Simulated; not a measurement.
Th LIII, 38 electrons, occupied as [Kr] 4d2. Method: scalar-relativistic Kohn-Sham, SCAN, spin-polarised, spherical densities, finite nucleus; open shells are filled with parallel spins first (spin-orbit coupling, left out, can overturn this in heavy ions); meta-GGA in the generalised Kohn-Sham scheme; Fermi nuclear charge, rms radius 5.7848 fm; computed with a radial shooting solver on a logarithmic mesh with Libxc functionals.

Radial electron density D(r) = 4 pi r^2 rho(r):

r (bohr)  D(r) (e/bohr)  spin D(r)
0.001133          23.19  -0.000102
0.001277          27.08  -0.000119
0.00144           31.52  -0.000137
0.001624          36.54  -0.000158
0.001831          42.17  -0.000181
0.002064          48.44  -0.000207
0.002327          55.32  -0.000234
0.002624          62.80  -0.000263
0.002935          70.24  -0.000290
0.003309          78.61  -0.000320
0.003731          87.21  -0.000349
0.004207          95.82  -0.000374
0.004743          104.2  -0.000392
0.005348          111.9  -0.000397
0.006029          118.6  -0.000379
0.006798          123.9  -0.000321
0.007665          127.6  -0.000190
0.008573          129.2  0.0000507
0.009666          128.9   0.000535
0.0109            126.8    0.00144
0.01229           123.4    0.00312
0.01385           119.3    0.00629
0.01562           115.8     0.0117
0.01761           114.2     0.0213
0.01986           115.6     0.0381
0.02239           120.8     0.0664
0.02504           129.4      0.109
0.02824           141.5      0.182
0.03184           154.9      0.297
0.0359            166.5      0.471
0.04047           173.4      0.721
0.04563           173.3       1.07
0.05145           165.7       1.51
0.05801           153.0       2.04
0.06541           139.7       2.62
0.07316           131.6       3.11
0.08249           131.0       3.45
0.093             138.9       3.47
0.1049            150.6       3.04
0.1182            157.9       2.17
0.1333            153.3       1.07
0.1503            134.6      0.178
0.1695            106.6     0.0186
0.1911            79.20       1.01
0.2137            61.69       2.92
0.241             53.80       5.48
0.2717            52.54       7.63
0.3063            50.34       8.48
0.3454            42.49       7.70
0.3894            30.01       5.74
0.4391            17.27       3.50
0.495             7.946       1.72
0.5582            2.868      0.675
0.6243           0.8732      0.224
0.7039           0.1847     0.0526
0.7936          0.02846    0.00909
0.8948         0.003086    0.00112
1.009         0.0002266  0.0000932

D(r) has 3 maxima, at r = 0.00899, 0.0428, 0.121 bohr, and minima at 0.0179, 0.0780 bohr, inside which lie 1.85, 10.80 electrons.

Cost: the run behind this needed 0.25 s (wall time) on one thread (processor not recorded).
